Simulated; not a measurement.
System: SiNH3, charge 0, singlet. SiNH3 (SMILES [SiH2]=N).
wB97X-D3(BJ)/def2-SVP geometry:
```
Si
N 1 1.5970
H 2 1.0180 1 121.86
H 1 1.4803 2 118.78 3 180.00
H 1 1.4928 4 112.07 2 -180.00
```
Charge 0, spin multiplicity 1.

Hartree-Fock and MP2 correlation energies in hartree. Open shells are spin-unrestricted; no spin-orbit coupling. Cores are frozen in correlated methods. No relativity. The restricted determinant of H3NSi (N=[SiH2], singlet) is unstable towards broken spin symmetry in at least one set run.

```
basis        X       E(HF)  E(corr, MP2)
-----------  -  ----------  ------------
cc-pV(T+d)Z  3  -345.11547      -0.33639
cc-pV(Q+d)Z  4  -345.12399      -0.35960
cc-pV(5+d)Z  5  -345.12593      withheld
```

Task: Fit E(corr) = E∞ + A/X³ to X = 3 and 4, predict X = 5, and compare with the run.

Result: A = (-0.33639 - (-0.35960))/(1/27 - 1/64) = 1.0840; E∞ = -0.35960 - A/64 = -0.37654; at X = 5, E∞ + A/125 = -0.36787. The run gave -0.36909, 1.22 mEh below the prediction. The same form on X = 4 and 5 gives E∞ = -0.37905, 2.51 mEh below the first estimate.
